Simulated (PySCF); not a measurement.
TaCpBr4, C5H5Br4Ta (singlet state).
Geometry (PBE0-D3(BJ)/def2-SVP, Å), atoms numbered from 1 in this order:
```xyz
15
C5H5Br4Ta angstrom
Ta     0.0051    0.0040   -1.1695
C     -0.7948   -0.9217    0.9109
C     -1.1157    0.4585    0.9345
C      0.0977    1.1901    0.9589
C      1.1686    0.2619    0.9523
C      0.6172   -1.0431    0.9232
H     -1.5071   -1.7420    0.8394
H     -2.1171    0.8824    0.8952
H      0.1901    2.2734    0.9552
H      2.2273    0.5098    0.9393
H      1.1797   -1.9733    0.8679
Br     2.3899    0.0073   -1.9879
Br     0.0035    2.3873   -1.9929
Br    -2.3813    0.0055   -1.9870
Br     0.0042   -2.3763   -1.9954
```

Computed at PBE0/pcSseg-1 (def2-TZVP on Ta) (PySCF, non-relativistic but for the core potentials past Kr), with Q(79Br) = 0.313 b: Br12, 79Br (I = 3/2): χzz = 221.0 MHz, η = 0.189; Br13, 79Br (I = 3/2): χzz = 222.8 MHz, η = 0.211; Br14, 79Br (I = 3/2): χzz = 220.5 MHz, η = 0.161.

(1) Find the zero-field quadrupole resonance frequencies of 79Br at Br12.

(2) Where would the pure quadrupole (NQR) lines of 79Br at Br13 fall for the rigid, isolated species?

(3) Find the zero-field quadrupole resonance frequencies of 79Br at Br14.

Results:

(1) From ν = (|χ|/2)√(1 + η²/3): ν = 111.2 MHz (bromine bonded to Ta). For 81Br the ratio of quadrupole moments, 0.8354, gives 92.87 MHz.

(2) From ν = (|χ|/2)√(1 + η²/3): ν = 112.2 MHz (bromine bonded to Ta). For 81Br the ratio of quadrupole moments, 0.8354, gives 93.75 MHz.

(3) From ν = (|χ|/2)√(1 + η²/3): ν = 110.7 MHz (bromine bonded to Ta). For 81Br the ratio of quadrupole moments, 0.8354, gives 92.51 MHz.

In a crystal, neighbours and librations shift these lines. Atoms past krypton carry effective core potentials; spin–orbit coupling is left out. The calculation is non-relativistic apart from the core potentials, for bromine too. A larger basis could move these couplings by a tenth or more.

Cost: the PBE0/pcSseg-1 Ta:def2-TZVP NMR shielding run behind this (15 atoms in its input) took 57 s of wall time on 2 threads of AMD EPYC 9R45, with a peak memory of 3 GiB. The host was shared, so the time is rough.
